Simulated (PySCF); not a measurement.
Stepwise substitution at one centre (Sn OCH3-SH). All species are isolated molecules in the gas phase. One relaxed conformer stands for each flexible species; it need not be the lowest. Strings in code marks are SMILES.

These are PBE0-D3(BJ)/def2-TZVP // PBE0-D3(BJ)/def2-SVP in PySCF values and carry that method's errors. Excitations are Tamm–Dancoff values on a coarser integration grid. The basis has no diffuse functions, so Rydberg states are missing or too high.

| species | HOMO–LUMO gap (eV) | S1 excitation (TDA) (eV) | LUMO (eV) |
|---|---|---|---|
| 0 of 4 OCH3 replaced by SH (`C[O][Sn]([O]C)([O]C)[O]C`) | 6.30 | (withheld) | (withheld) |
| 1 of 4 OCH3 replaced by SH (`C[O][Sn]([SH])([O]C)[O]C`) | 6.10 | 4.68 | -1.76 |
| 2 of 4 OCH3 replaced by SH | 5.92 | 4.56 | -1.88 |
| 3 of 4 OCH3 replaced by SH (`C[O][Sn]([SH])([SH])[SH]`) | 5.65 | 4.37 | (withheld) |

Q: Complete the blanks.

A: 
- 0 of 4 OCH3 replaced by SH (`C[O][Sn]([O]C)([O]C)[O]C`), S1 excitation (TDA) (eV): 4.80
- 0 of 4 OCH3 replaced by SH (`C[O][Sn]([O]C)([O]C)[O]C`), LUMO (eV): -1.65
- 3 of 4 OCH3 replaced by SH (`C[O][Sn]([SH])([SH])[SH]`), LUMO (eV): -2.06
